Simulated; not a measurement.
Geometry (Å), basis def2-TZVPD:
```xyz
3

F      0.00000     0.00000    -1.85692
S      0.00000     0.00000     0.00000
F      0.00000     0.00000     1.85692
```

Output of a run of the program:

```
WARN dft: RAYON_NUM_THREADS=1 ignored (pool sized by the plan → 1); use --threads N
Functional definition: r2SCANh
integrals: 0.04 GiB planned
687 factors; their error is unknown
mean field: 0.52 GiB planned
mean field evaluation 1: about -16267.7495 eV, gradient 1.6e1 eV
mean field evaluation 2: about -16267.1570 eV, gradient 2.4e1 eV
mean field evaluation 4: about -16268.6716 eV, gradient 1.7e0 eV
mean field evaluation 8: about -16268.7013 eV, gradient 4.6e-2 eV
mean field evaluation 16: about -16268.7013 eV, gradient 6.0e-6 eV
mean field -16268.70129418 eV, -597.8637452394 hartree, gradient 5.7e-6 eV, S^2 0.757237; 1 other end points of the search recorded, 0 dependent functions left out
the calculation of the forces begins
reference -16268.70133003 eV, -597.8637465569 hartree; 18, 17 occupied and 108, 109 virtual orbitals, 687 factors
Total energy: -16268.70133003 eV, -597.8637465569 hartree
Atom 0 at    -0.000000    -0.000000    -1.856923 Å, force    -0.000000    -0.000000     0.311234 eV/Å
Atom 1 at     0.000000     0.000000     0.000000 Å, force     0.000000     0.000000    -0.000000 eV/Å
Atom 2 at     0.000000     0.000000     1.856923 Å, force    -0.000000    -0.000000    -0.311234 eV/Å
Dipole moment:     0.000000    -0.000000    -0.000000 e Å
```

Task: Write an input that produces this run.

Result: Several could match; the one computed here: 
Input:
```yaml
crystal:
  periodic: [false, false, false]
  atoms:
    - {symbol: F, position_ang: [-0.00000000, -0.00000000, -1.85692335]}
    - {symbol: S, position_ang: [0.00000000, 0.00000000, 0.00000000]}
    - {symbol: F, position_ang: [0.00000000, 0.00000000, 1.85692335]}
basis:
  gaussian:
    orbitals: def2-TZVPD
hamiltonian:
  xc: {name: r2SCANh}
total_charge: -1
magnetization: {spin_polarized: true, initial_magnetization: 1}
output: {forces: true}
```
